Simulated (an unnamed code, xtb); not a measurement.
Molecule: GeBr₂, net charge 0, singlet state. SMILES: [Br][Ge][Br]

Atoms: Ge1, Br2, Br3. Bonds: Ge1-Br2, Ge1-Br3.

Optimised bond lengths (Å) and angles (degrees) at several levels: GFN-FF with xtb; GFN1-xTB with xtb; GFN2-xTB with xtb; B3LYP-D3(BJ)/def2-TZVP with the unnamed code.

| coordinate | GFN-FF | GFN1-xTB | GFN2-xTB | B3LYP-D3(BJ)/def2-TZVP |
|---|---|---|---|---|
| Ge1-Br2 | 2.275 | 2.331 | 2.363 | (withheld) |
| Br2-Ge1-Br3 | 105.1 | 101.0 | 100.8 | (withheld) |

Q: Fill in the missing entries.

A: 
- Ge1-Br2, B3LYP-D3(BJ)/def2-TZVP: 2.367
- Br2-Ge1-Br3, B3LYP-D3(BJ)/def2-TZVP: 101.5
